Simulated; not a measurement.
The dubnium ion Db2+, 103 electrons, occupied as [Rn] 5f14 6d1 7s1 7d1 (not the ground configuration). Method: scalar-relativistic Kohn-Sham, SCAN, spin-unpolarised, spherical densities, finite nucleus; meta-GGA in the generalised Kohn-Sham scheme; Fermi nuclear charge, rms radius 5.96 fm (estimated from 0.836 A^(1/3) + 0.57 fm); computed with a radial shooting solver on a logarithmic mesh with Libxc functionals.

X-ray form factor f0, the Fourier transform of the density (f0(0) = 103):

sin(theta)/lambda (1/angstrom)  f0 (electrons)
0.05                                   101.579
0.1                                     98.393
0.15                                    94.496
0.2                                     90.053
0.25                                    85.306
0.3                                     80.552
0.4                                     71.692
0.5                                     64.106
0.6                                     57.804
0.8                                     48.208
1                                       41.323
1.25                                    34.979
1.5                                     29.999
2                                       22.153

Cost: the calculation behind this took 0.2 s on one thread of Intel Xeon Platinum 8488C. The host was shared with other jobs, which can slow a run.
